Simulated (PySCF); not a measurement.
CHBClF3. Atoms are numbered in the order given.

```xyz
7

B      0.8049    -0.5820     0.0000
C      0.0149     0.8155     0.0000
F     -1.3221     0.7202     0.0000
F      0.3692     1.5298     1.0912
F      0.3692     1.5298    -1.0912
Cl    -0.0507    -2.0848     0.0000
H      2.0019    -0.5605     0.0000
```
Charge 0, spin multiplicity 1.

The structure is a stationary point at B3LYP-D3(BJ)/def2-SVP. The structure was generated by enumeration, and PubChem lists no compound with its InChIKey, so it may never have been made.

These are PySCF with M06-2X/def2-TZVP values and carry that method's errors.

ESP charges are fitted to the potential on shells at 1.4 to 2.0 van der Waals radii. Atomic charges (e):

| atom | ESP fit | Löwdin | Mulliken | meta-Löwdin |
|---|---|---|---|---|
| B1 | 0.13 | -0.66 | 0.03 | 0.09 |
| C2 | … | -0.64 | 0.49 | 0.72 |
| F3 | … | 0.20 | -0.18 | -0.28 |
| F4 | … | 0.19 | -0.18 | -0.28 |
| F5 | … | 0.19 | -0.18 | -0.28 |
| Cl6 | … | 0.65 | -0.05 | 0.00 |
| H7 | -0.01 | 0.07 | 0.06 | 0.04 |

What belongs in the gaps? (An estimate is asked for; the answer gives what the named calculation found.)


- C2, ESP fit: 0.54
- F3, ESP fit: -0.21
- F4, ESP fit: -0.20
- F5, ESP fit: -0.20
- Cl6, ESP fit: -0.04

Computed Mayer and Wiberg (Löwdin basis) orders of the bonds:
```tsv
bond	Mayer	Wiberg
B1–C2	0.98	1.09
C2–F3	1.09	1.75
C2–F4	1.06	1.71
C2–F5	1.06	1.71
B1–Cl6	1.42	2.30
B1–H7	0.99	0.91
```
